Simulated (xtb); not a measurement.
CHF₂NO₂Si, SMILES O=C=N[Si](O)(F)F. All values are semi-empirical tight-binding results from xtb (GFN2-xTB unless named), good for trends rather than for accurate numbers. Geometry: GFN2-xTB. The structure was generated by enumeration, and PubChem lists no compound with its InChIKey, so it may never have been made. The values are those of a single conformer.

Optimised geometry:

```xyz
8

O     -0.0334     3.2500     0.0000
C      0.0824     2.1060     0.0000
N      0.2792     0.9338     0.0000
Si     0.0153    -0.7375     0.0000
O      1.4570    -1.4141     0.0000
F     -0.8695    -1.1765     1.2465
F     -0.8695    -1.1765    -1.2465
H      1.5992    -2.3575     0.0000
```

Question: Estimate the properties. (Estimate from the structure and the level; the computed values follow.)

Answer: 
| Item | Value |
|---|---|
| point group as xtb finds it | Cs |
| orbital gap | 6.65 eV |
| dipole moment | 2.80 D |
| zero-point energy | 20.6 kcal/mol |
| G − E(el) at 298.15 K (modified RRHO) | -1.1 kcal/mol |
| static polarisability (D4 model) | 64.2 bohr³ |
| solvation energy, GFN2-xTB/ALPB(water) | -4.5 kcal/mol |
| solvation energy, GFN2-xTB/ALPB(dmf) | -8.7 kcal/mol |

Question: Give the atomic charges and the Wiberg bond orders between heavy atoms. (Estimate from the structure and the level; the computed values follow.)

Answer: charges (e) O1 -0.23, C2 0.34, N3 -0.24, Si4 0.70, O5 -0.41, F6 -0.24, F7 -0.24, H8 0.34. Bond orders O1–C2 1.94, O1–N3 0.35, C2–N3 1.98, N3–Si4 1.00, Si4–O5 1.24, Si4–F6 1.07, Si4–F7 1.07.
